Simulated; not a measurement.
The bohrium ion Bh4+, 103 electrons, occupied as [Rn] 5f14 6d3 (the NIST ground configuration).

Calculated with a radial shooting solver on a logarithmic mesh with Libxc functionals: scalar-relativistic Kohn-Sham, BP86, spin-polarised, spherical densities, finite nucleus; open shells are filled with parallel spins first (spin-orbit coupling, left out, can overturn this in heavy ions); Fermi nuclear charge, rms radius 5.97 fm (estimated from 0.836 A^(1/3) + 0.57 fm).

Energy parts (Ry):
| part | energy |
|---|---|
| total | -82960.1123 |
| kinetic | 105807.1434 |
| electron-nucleus | -217197.4116 |
| Hartree | 29685.0092 |
| exchange-correlation | -1254.8532 |

Orbitals (lengths in bohr, moments of r in powers of bohr):
orbital  occ.  eigenvalue (Ry)      <r^2>      <r>
1s down     1        -12488.99  0.0001649  0.01069
1s up       1        -12488.99  0.0001649  0.01069
2s up       1        -2488.800   0.002412  0.04483
2s down     1        -2488.794   0.002412  0.04483
2p up       3        -1929.762   0.002396  0.04411
2p down     3        -1929.756   0.002396  0.04411
3s up       1        -660.2309    0.01559   0.1165
3s down     1        -660.2289    0.01559   0.1165
3p up       3        -509.9441    0.01808   0.1247
3p down     3        -509.9420    0.01808   0.1247
3d up       5        -409.4563    0.01533   0.1146
3d down     5        -409.4519    0.01533   0.1146
4s up       1        -185.4257    0.06995   0.2489
4s down     1        -185.4204    0.06995   0.2489
4p up       3        -136.6857    0.08629   0.2757
4p down     3        -136.6810    0.08628   0.2757
4d up       5        -98.39801    0.09306   0.2847
4d down     5        -98.39233    0.09305   0.2846
4f up       7        -61.49588    0.08546   0.2720
4f down     7        -61.49053    0.08545   0.2720
5s up       1        -47.78265     0.2756   0.4965
5s down     1        -47.76963     0.2756   0.4965
5p up       3        -31.80508     0.3639   0.5695
5p down     3        -31.79391     0.3640   0.5695
5d up       5        -18.20956     0.4775   0.6490
5d down     5        -18.19858     0.4770   0.6487
6s up       1        -10.27179      1.232    1.051
6s down     1        -10.20911      1.219    1.046
6p up       3         -6.30062      1.926    1.313
6p down     3         -6.17887      1.897    1.302
5f up       7         -5.75859     0.8088   0.8286
5f down     7         -5.72837     0.7970   0.8235
6d up       3         -3.18493      3.696    1.811
7s up       0         -3.08056      6.042    2.336
6d down     0         -3.01289      3.727    1.814
7s down     0         -2.92337      6.255    2.375
7p up       0         -2.16127      9.609    2.941

The highest occupied level is 6d up at -43.333 eV. The spin density at the nucleus is -107.9 e/bohr^3 (1s -0.4, 2s -6.1, 3s 2.2, 4s 3.7, 5s 0.7, 6s -107.9). Summed over all electrons, <r^2> = 46.85 bohr^2, which gives a Langevin (diamagnetic) susceptibility term of -37.1 x 10^-6 cm^3/mol. The density falls to 0.001 e/bohr^3 at r = 3.38 bohr. Spin moment in Bohr magnetons: 3. For comparison, the ionisation energy in NIST's Atomic Spectra Database is 49.0 eV (semi-empirical). In exact Kohn-Sham theory the highest level is minus the ionisation energy, but local and semilocal functionals leave it too shallow, through self-interaction and a potential that decays too fast; potentials with the right tail come closer. The electron density at the nucleus is 2.568e+07 e/bohr^3 (large components only).

Run time: the calculation behind this took 0.42 s on one thread (processor not recorded).
